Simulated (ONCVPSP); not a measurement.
# PBE ONCV dataset for At, scalar-relativistic all-electron reference.

- Element: astatine (At)
- Generator: ONCVPSP 4.0.1
- Type: optimised norm-conserving Vanderbilt (ONCV)
- Functional: PBE
- Relativity: scalar-relativistic
- Frozen core: [Xe] 4f14 5d10
- Valence charge: 7
- Reference configuration: 6s2 6p5
- Partial waves: 6s: rc 1.75 bohr, ncon 5, nbas 9, qcut 3.2 1/bohr, 2 projectors, debl 2 Ha; 6p: rc 2.35 bohr, ncon 3, nbas 7, qcut 4.2 1/bohr, 2 projectors, debl 1.5 Ha; d scattering state at 0.09 Ha: rc 1.75 bohr, ncon 3, nbas 6, qcut 5.4 1/bohr, local
- Local potential: the d channel
- Core correction: none

All-electron outer shells of the reference configuration (PBE, scalar-relativistic, ld1.x):

```csv
shell,level (eV),outermost node (bohr),outermost maximum (bohr)
5p,-116.83,0.46,0.82
5d,-39.62,0.49,0.97
6s,-19.37,0.93,1.70
6p,-6.67,1.07,2.19
```

(1) Does the generator finish with these settings?

Results:

(1) No. ONCVPSP 4.0.1 stopped with "ERROR pspot: first pseudo wave function has node, program will stop": the optimised pseudo-wave of the first projector has a node, so the radial equation cannot be inverted for a potential. It happened in the d channel.

Cost: the ONCVPSP run behind this lasted 1.4 s of wall time on one thread (processor not recorded).
